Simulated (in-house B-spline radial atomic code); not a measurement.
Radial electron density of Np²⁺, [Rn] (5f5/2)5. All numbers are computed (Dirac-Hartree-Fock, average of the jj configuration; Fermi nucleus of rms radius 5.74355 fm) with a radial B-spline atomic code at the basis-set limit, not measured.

Columns: r (bohr), 4πr²n(r) (electrons per bohr), bar.

```
0.000268    3.787 #
0.000334    5.265 #
0.000416    7.256 ##
0.000518    9.925 ##
0.000645    13.48 ###
0.000804    18.18 ####
   0.001    24.25 ######
 0.00125    32.23 ########
 0.00155    41.89 ##########
 0.00194    54.25 #############
 0.00241    68.43 #################
 0.00301     84.9 #####################
 0.00374      102 #########################
 0.00466      119 #############################
 0.00581    133.4 ################################
 0.00724    142.7 ###################################
 0.00902      145 ###################################
  0.0112    140.5 ##################################
   0.014    132.1 ################################
  0.0174    126.9 ###############################
  0.0217    131.9 ################################
  0.0271    149.7 ####################################
  0.0337    171.1 ##########################################
   0.042    180.6 ############################################
  0.0523    168.8 #########################################
  0.0652    149.3 ####################################
  0.0812    148.9 ####################################
   0.101    168.9 #########################################
   0.126    172.7 ##########################################
   0.157    139.3 ##################################
   0.196    109.4 ###########################
   0.244    118.5 #############################
   0.304      126 ###############################
   0.378    94.38 #######################
   0.471    55.44 ##############
   0.587    41.75 ##########
   0.731    37.34 #########
   0.911    27.01 #######
    1.14    17.15 ####
    1.41    12.03 ###
    1.76    7.957 ##
     2.2    4.067 #
    2.73    1.525 
    3.41   0.3796 
    4.24  0.06531 
    5.29 0.007263 
    6.59  0.00053
```

On this grid the curve has 4 maxima, near 0.00902, 0.042, 0.126, 0.304 bohr.

The 6p1/2 radial function P(r) = rR(r), positive near the nucleus, with its small component Q(r) (sign convention: Q ≈ (P' + κP/r)/2c):

| r (bohr) | P | Q |
| --- | --- | --- |
| 0.000215 | 0.002643 | 0.007373 |
| 0.000334 | 0.004072 | 0.01023 |
| 0.000518 | 0.006061 | 0.01402 |
| 0.000804 | 0.008972 | 0.01904 |
| 0.00125 | 0.01342 | 0.02555 |
| 0.00194 | 0.0204 | 0.03358 |
| 0.00301 | 0.03161 | 0.04288 |
| 0.00466 | 0.04956 | 0.05221 |
| 0.00724 | 0.07768 | 0.05896 |
| 0.0112 | 0.1166 | 0.05822 |
| 0.0174 | 0.1581 | 0.04391 |
| 0.0271 | 0.1677 | 0.01337 |
| 0.042 | 0.08279 | -0.02155 |
| 0.0652 | -0.1162 | -0.0331 |
| 0.101 | -0.236 | -0.004968 |
| 0.157 | 0.02964 | 0.02349 |
| 0.244 | 0.3361 | 0.004623 |
| 0.378 | -0.1024 | -0.01663 |
| 0.587 | -0.489 | -8.481e-05 |
| 0.911 | 0.2826 | 0.01056 |
| 1.41 | 0.9248 | 0.002941 |
| 2.2 | 0.5817 | -0.001163 |
| 3.41 | 0.1313 | -0.0005198 |
| 5.29 | 0.008043 | -4.029e-05 |

The calculation behind this needed 1.5 s (wall time) on one thread (processor not recorded).
